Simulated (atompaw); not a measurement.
**Building the PAW (atompaw) potential for In (LDA (PW92), scalar-relativistic).**

atompaw 4.2.0.5 input, output lines left out:

```
In 49
LDA-PW scalarrelativistic loggrid 1500 logderivrange -11 5 401
5 5 4 0 0 0
5 1 0.5
0 0 0
c
c
c
v
v
c
c
v
v
c
v
2
1.90 1.75 1.55 1.75
n
n
y
0.3
n
custom rrkj vanderbiltortho besselshape
3 0.5 troulliermartins
1.35
1.90
1.60
1.60
1.90
1.90
```

All-electron outer shells of the reference configuration (LDA (PW92), scalar-relativistic, ld1.x):

```json
{"shell": "3p", "level (eV)": "-652.27", "outermost node (bohr)": "0.14", "outermost maximum (bohr)": "0.31"}
{"shell": "3d", "level (eV)": "-436.54", "outermost node (bohr)": "–", "outermost maximum (bohr)": "0.26"}
{"shell": "4s", "level (eV)": "-123.01", "outermost node (bohr)": "0.41", "outermost maximum (bohr)": "0.77"}
{"shell": "4p", "level (eV)": "-81.59", "outermost node (bohr)": "0.42", "outermost maximum (bohr)": "0.82"}
{"shell": "4d", "level (eV)": "-22.25", "outermost node (bohr)": "0.40", "outermost maximum (bohr)": "0.94"}
{"shell": "5s", "level (eV)": "-11.72", "outermost node (bohr)": "1.02", "outermost maximum (bohr)": "2.13"}
{"shell": "5p", "level (eV)": "-5.54", "outermost node (bohr)": "1.14", "outermost maximum (bohr)": "2.71"}
```

Task: Is a potential produced?

Result: No. atompaw 4.2.0.5 stopped with "atompaw: The overlap operator has at least one negative eigenvalue!": the overlap operator built from these waves and projectors is not positive definite.

Cost: the atompaw run behind this lasted 1.6 s of wall time on one thread (processor not recorded).
